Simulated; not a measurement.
Yb2+, configuration [Kr] 4d10 4f14 5s2 5p5.5 6s0.5 (fractional occupations, a model configuration). All-electron calculation, Dirac Kohn-Sham, LDA (Slater exchange, Perdew-Zunger correlation), spin-unpolarised, spherical densities, point nucleus; open shells are shared between the two j in proportion to 2j + 1. Program: a radial shooting solver on a logarithmic mesh with Libxc functionals.

X-ray form factor f0, the Fourier transform of the density (f0(0) = 68):

sin(theta)/lambda (1/angstrom)  f0 (electrons)
0.05                                    67.283
0.1                                     65.316
0.15                                    62.500
0.2                                     59.222
0.25                                    55.767
0.3                                     52.329
0.4                                     45.959
0.5                                     40.517
0.6                                     35.934
0.8                                     28.706
1                                       23.494
1.25                                    19.209
1.5                                     16.549
2                                       13.049

The calculation behind this took 0.26 s of wall time on one thread of Arm Neoverse N1. The host was shared with other jobs.
